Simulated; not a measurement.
All-electron atom: Pu in [Rn] 5f3.75 6d2.25 7s2 (fractional occupations, a model configuration). All-electron calculation, scalar-relativistic Kohn-Sham, r2SCAN, spin-unpolarised, spherical densities, finite nucleus; meta-GGA in the generalised Kohn-Sham scheme; Fermi nuclear charge, rms radius 5.8948 fm. Program: a radial shooting solver on a logarithmic mesh with Libxc functionals.

Normalised radial functions P(r) = r R(r), r in bohr:

r	6s	5f
0.001622	0.0963	0.0000
0.002233	0.1125	0.0000
0.003076	0.1272	0.0000
0.004236	0.1365	0.0000
0.005833	0.1349	0.0000
0.008033	0.1149	0.0001
0.01097	0.0699	0.0002
0.01511	-0.0058	0.0006
0.02081	-0.1023	0.0020
0.02866	-0.1859	0.0058
0.03947	-0.1959	0.0160
0.05436	-0.0759	0.0414
0.07485	0.1466	0.0968
0.1023	0.2876	0.1956
0.1408	0.1281	0.3396
0.1939	-0.2648	0.4675
0.2671	-0.3670	0.4533
0.3678	0.1270	0.1797
0.5065	0.5780	-0.3118
0.692	0.2020	-0.7698
0.9529	-0.6700	-0.9589
1.312	-1.0297	-0.8285
1.807	-0.6959	-0.5417
2.489	-0.2522	-0.2742
3.427	-0.0480	-0.1081
4.682	-0.0048	-0.0339
6.448	-0.0002	-0.0072
8.88	0.0000	-0.0008
12.23	0.0000	0.0000

6s: eigenvalue -56.922 eV, 5 radial nodes at r = 0.0148, 0.0611, 0.157, 0.345, 0.747 bohr, <r> = 1.39 bohr, 90 % of the charge inside 1.98 bohr. 5f: eigenvalue -9.329 eV, 1 radial node at r = 0.418 bohr, <r> = 1.26 bohr, 90 % of the charge inside 2.00 bohr.

Timing: the calculation behind this needed 0.11 s of wall time on one thread (processor not recorded).
